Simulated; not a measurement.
**Question.** Predict a relaxed structure of SiHMe2Cl (C2H7ClSi), charge 0, singlet, at r2SCAN-D4/def2-SVP.

**Answer.** 
```xyz
11

Si    0.4188    0.0182    0.5460
H     1.4454    0.9913    1.0216
C     0.9017   -0.6918   -1.1124
H     1.8750   -1.2036   -1.0569
H     0.9772    0.1085   -1.8675
H     0.1511   -1.4210   -1.4573
C    -1.2719    0.8103    0.5052
H    -1.5557    1.1930    1.4978
H    -2.0351    0.0815    0.1886
H    -1.2854    1.6540   -0.2049
Cl    0.3789   -1.5405    1.9398
```
Point group Cs (tolerance 0.1 Å). This is one stationary point.

Run time: the r2SCAN-D4/def2-SVP relaxation behind this (11 atoms in its input) needed 7 s on 4 threads of Arm Neoverse V2. The host was shared with other jobs. The program was a development build.
